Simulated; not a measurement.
Input:

```yaml
crystal:
  periodic: [false, false, false]
  atoms:
    - { symbol: Al, position_ang: [0.0249, 0.87626, -0.639428] }
    - { symbol: H, position_ang: [-0.019963, -0.356118, 2.162181] }
    - { symbol: C, position_ang: [1.776207, 0.03151, -0.950001] }
    - { symbol: H, position_ang: [1.701171, -1.065223, -1.105734] }
    - { symbol: H, position_ang: [2.261691, 0.46364, -1.852739] }
    - { symbol: H, position_ang: [2.47074, 0.215115, -0.102775] }
    - { symbol: C, position_ang: [-1.743995, 0.08684, -0.989993] }
    - { symbol: H, position_ang: [-1.696691, -1.007101, -1.174471] }
    - { symbol: H, position_ang: [-2.442661, 0.265379, -0.144964] }
    - { symbol: H, position_ang: [-2.208642, 0.556285, -1.885051] }
    - { symbol: Cl, position_ang: [0.049883, 2.918967, 0.035175] }
    - { symbol: H, position_ang: [-0.01284, 0.394748, 2.314302] }
basis:
  gaussian: { orbitals: def2-SVP }
hamiltonian:
  xc: revpbe
phonons: {}
```

Run as:

```bash
$ dft run input.yaml --threads 2 --pin off --max-ram 3072MiB --backend cpu --events-out ev --progress --plain --runs-dir out
```

Hardware: 2 threads of Arm Neoverse V2, on a shared host.

Problem. Roughly how long does this run take, and how much memory?

Solution. 63 s, with a peak of 0.13 GiB, for 0 ionic steps.
